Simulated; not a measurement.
Geometry optimisation, DFT PBE-D3(BJ), scalar-relativistic, plane waves, PAW.

Input:

```yaml
crystal:
  lattice:
    - [11.518769, 0.0, 0.0]
    - [5.759385, 9.975547, 0.0]
    - [0.0, 0.0, 19.868765]
  atoms:
    - { symbol: H, position: [0.11111111, 0.11111111, 0.05033025] }
    - { symbol: H, position: [0.44444446, 0.11111111, 0.05033025] }
    - { symbol: H, position: [0.77777781, 0.11111111, 0.05033025] }
    - { symbol: H, position: [0.11111111, 0.44444444, 0.05033025] }
    - { symbol: H, position: [0.44444445, 0.44444444, 0.05033025] }
    - { symbol: H, position: [0.7777778, 0.44444444, 0.05033025] }
    - { symbol: H, position: [0.1111111, 0.77777778, 0.05033025] }
    - { symbol: H, position: [0.44444445, 0.77777778, 0.05033025] }
    - { symbol: H, position: [0.77777779, 0.77777778, 0.05033025] }
    - { symbol: Si, position: [0.11111111, 0.11111111, 0.12582564] }
    - { symbol: Si, position: [0.44444446, 0.11111111, 0.12582564] }
    - { symbol: Si, position: [0.77777781, 0.11111111, 0.12582564] }
    - { symbol: Si, position: [0.11111111, 0.44444444, 0.12582564] }
    - { symbol: Si, position: [0.44444445, 0.44444444, 0.12582564] }
    - { symbol: Si, position: [0.7777778, 0.44444444, 0.12582564] }
    - { symbol: Si, position: [0.1111111, 0.77777778, 0.12582564] }
    - { symbol: Si, position: [0.44444445, 0.77777778, 0.12582564] }
    - { symbol: Si, position: [0.77777779, 0.77777778, 0.12582564] }
    - { symbol: Si, position: [-0.11111112, 0.22222222, 0.16527212] }
    - { symbol: Si, position: [0.22222223, 0.22222222, 0.16527212] }
    - { symbol: Si, position: [0.55555557, 0.22222222, 0.16527212] }
    - { symbol: Si, position: [-0.11111113, 0.55555555, 0.16527212] }
    - { symbol: Si, position: [0.22222222, 0.55555555, 0.16527212] }
    - { symbol: Si, position: [0.55555557, 0.55555555, 0.16527212] }
    - { symbol: Si, position: [-0.11111114, 0.88888889, 0.16527212] }
    - { symbol: Si, position: [0.22222221, 0.88888889, 0.16527212] }
    - { symbol: Si, position: [0.55555556, 0.88888889, 0.16527212] }
    - { symbol: Si, position: [-0.11111112, 0.22222222, 0.28361159] }
    - { symbol: Si, position: [0.22222223, 0.22222222, 0.28361159] }
    - { symbol: Si, position: [0.55555557, 0.22222222, 0.28361159] }
    - { symbol: Si, position: [-0.11111113, 0.55555555, 0.28361159] }
    - { symbol: Si, position: [0.22222222, 0.55555555, 0.28361159] }
    - { symbol: Si, position: [0.55555557, 0.55555555, 0.28361159] }
    - { symbol: Si, position: [-0.11111114, 0.88888889, 0.28361159] }
    - { symbol: Si, position: [0.22222221, 0.88888889, 0.28361159] }
    - { symbol: Si, position: [0.55555556, 0.88888889, 0.28361159] }
    - { symbol: Si, position: [0.0, 0.0, 0.32305807] }
    - { symbol: Si, position: [0.33333335, 0.0, 0.32305807] }
    - { symbol: Si, position: [0.66666669, 0.0, 0.32305807] }
    - { symbol: Si, position: [-1.0e-08, 0.33333333, 0.32305807] }
    - { symbol: Si, position: [0.33333334, 0.33333333, 0.32305807] }
    - { symbol: Si, position: [0.66666669, 0.33333333, 0.32305807] }
    - { symbol: Si, position: [-1.0e-08, 0.66666667, 0.32305807] }
    - { symbol: Si, position: [0.33333333, 0.66666667, 0.32305807] }
    - { symbol: Si, position: [0.66666668, 0.66666667, 0.32305807] }
    - { symbol: H, position: [0.66666669, 0.0, 0.39603694] }
    - { symbol: H, position: [-1.0e-08, 0.33333333, 0.39603694] }
    - { symbol: H, position: [0.33333334, 0.33333333, 0.39603694] }
    - { symbol: H, position: [0.66666669, 0.33333333, 0.39603694] }
    - { symbol: H, position: [-1.0e-08, 0.66666667, 0.39603694] }
    - { symbol: H, position: [0.33333333, 0.66666667, 0.39603694] }
    - { symbol: H, position: [0.66666668, 0.66666667, 0.39603694] }
    - { symbol: S, position: [0.16666667, 0.33333333, 0.38043456] }
    - { symbol: H, position: [-0.11111113, 0.55555555, 0.38043456] }
    - { symbol: H, position: [0.14319504, 0.45813116, 0.40056667] }
basis:
  ecutwfc: 420.0
kpoints:
  mp_grid: { grid: [1, 1, 1] }
hamiltonian:
  xc: pbe
  dispersion: d3bj
  pseudopotentials: { kind: paw, paw: { folder: soft_1 } }
scf:
  occupations: { method: fermi_dirac, width: 0.05 }
  lower_state_search: "off"
relax:
  f_tol: 0.03
  max_steps: 60
  adjacent_minimum: "off"
  constraints:
    - { sites: [0, 1, 2, 3, 4, 5, 6, 7, 8, 9, 10, 11, 12, 13, 14, 15, 16, 17] }
output:
  write_density: true
  write_potential: true
  elf: true
  volumetric_format: npy
```

Run as:

```bash
$ dft run input.yaml --threads 4 --pin off --max-ram 10240MiB --backend cpu --events-out ev --progress --plain --runs-dir out
```

**Question.** Where does it end, and by what steps?

**Answer.** The run converged. The force dipped under the threshold on the way, but the program's further checks kept it going. Limits of this set-up: coarse k mesh, thin slab, slab without dipole correction, a typed lattice constant that wasn't relaxed here. After 39 steps the energy has fallen by 5.407 eV; H55 moved furthest, 2.32 Å. Parted: Si28–Si40 (2.35 → 3.73 Å), Si29–S53 (2.22 → 3.71 Å), Si31–Si40 (2.35 → 4.17 Å), Si41–S53 (2.23 → 3.78 Å). Joined: Si40–H54 (2.49 → 1.50 Å).

```tsv
step	energy less start (eV)	largest force component (eV/Å)	accepted
0	0.0000	3.294	yes
2	-2.4998	1.081	yes
4	-3.2553	0.452	yes
6	-3.4576	0.582	yes
8	-3.9103	0.597	yes
10	-4.4754	1.326	yes
12	-4.9022	0.899	yes
14	-5.1307	0.437	yes
16	-5.2786	0.198	yes
18	-5.3605	0.161	yes
20	-5.3783	0.027	yes
22	-5.3794	0.011	yes
24	-5.3806	0.072	yes
26	-5.3819	0.173	yes
28	-5.3852	0.268	yes
30	-5.3931	0.139	yes
32	-5.3985	0.170	yes
34	-5.4027	0.062	yes
36	-5.4055	0.083	yes
38	-5.4064	0.038	yes
39	-5.4066	0.013	yes
```

```xyz
55
Lattice="11.5188 0.0000 0.0000 5.7594 9.9755 0.0000 0.0000 0.0000 19.8688" Properties=species:S:1:pos:R:3
H 1.920 1.108 1.000
H 5.759 1.108 1.000
H 9.599 1.108 1.000
H 3.840 4.434 1.000
H 7.679 4.434 1.000
H 11.519 4.434 1.000
H 5.759 7.759 1.000
H 9.599 7.759 1.000
H 13.439 7.759 1.000
Si 1.920 1.108 2.500
Si 5.759 1.108 2.500
Si 9.599 1.108 2.500
Si 3.840 4.434 2.500
Si 7.679 4.434 2.500
Si 11.519 4.434 2.500
Si 5.759 7.759 2.500
Si 9.599 7.759 2.500
Si 13.439 7.759 2.500
Si 0.010 2.216 3.249
Si 3.818 2.219 3.331
Si 7.683 2.218 3.239
Si 1.917 5.541 3.232
Si 5.752 5.548 3.236
Si 9.604 5.543 3.243
Si 3.837 8.868 3.268
Si 7.678 8.870 3.295
Si 11.519 8.856 3.252
Si -0.273 1.859 5.510
Si 3.994 2.008 5.696
Si 7.714 2.195 5.563
Si 1.947 5.724 5.528
Si 5.786 5.547 5.562
Si 9.604 5.536 5.576
Si 3.928 8.985 5.592
Si 7.726 8.946 5.632
Si 11.541 8.900 5.570
Si 0.083 -0.038 6.786
Si 3.885 -0.177 6.761
Si 7.705 -0.009 6.345
Si 2.676 2.273 7.756
Si 5.811 3.334 6.350
Si 9.638 3.315 6.346
Si 3.881 6.705 6.330
Si 7.689 6.690 6.309
Si 11.509 6.634 6.367
H 7.672 0.029 7.845
H 1.639 1.177 7.779
H 5.939 3.394 7.839
H 9.601 3.268 7.844
H 3.843 6.697 7.831
H 7.684 6.611 7.811
H 11.538 6.665 7.865
S 4.024 2.029 9.410
H 1.988 3.577 8.014
H 3.855 3.301 9.858
```

Whether the end is a true minimum wasn't checked by a vibrational analysis.

Run time: 3.4 min on 4 threads of Intel(R) Xeon(R) 6975P-C (Granite Rapids), with other jobs on the host, peak memory 1.7 GiB.
